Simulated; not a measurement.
The cluster GeC₅⁺. The state is a doublet with charge 1. Geometry PBE-D4/def2-SVP, that of the neutral singlet; atoms count from 1.

Cartesian coordinates in Å:
```
Ge -0.652 -2.648 -2.496
C 0.358 1.466 1.371
C 0.121 0.532 0.491
C 0.611 2.389 2.269
C -0.106 -0.404 -0.383
C -0.332 -1.335 -1.253
```

The structure comes from a short search, and lower isomers may exist.

(1) Estimate the Mulliken populations from the PBE0/def2-TZVP orbitals of the program.

(2) Where does the spin sit?

(3) And the Mayer bond orders between bonded heavy atoms (over 0.3)?

Answers

(1) 
```tsv
atom	charge (e)	spin (α − β)
Ge1	0.68	0.27
C2	0.18	-0.02
C3	0.06	0.21
C4	0.00	0.35
C5	-0.11	-0.02
C6	0.19	0.21
```
Mulliken values and Mayer orders depend strongly on the basis.

(2) Summed by element: Ge 0.27, C 0.73, of 1 unpaired in all. Largest on single atoms: C4 0.35, Ge1 0.27, C6 0.21.

(3) Ge1–C6 0.83 (1.84 Å); C2–C3 2.08 (1.31 Å); C2–C4 1.24 (1.31 Å); C3–C5 1.74 (1.30 Å); C5–C6 2.49 (1.29 Å).
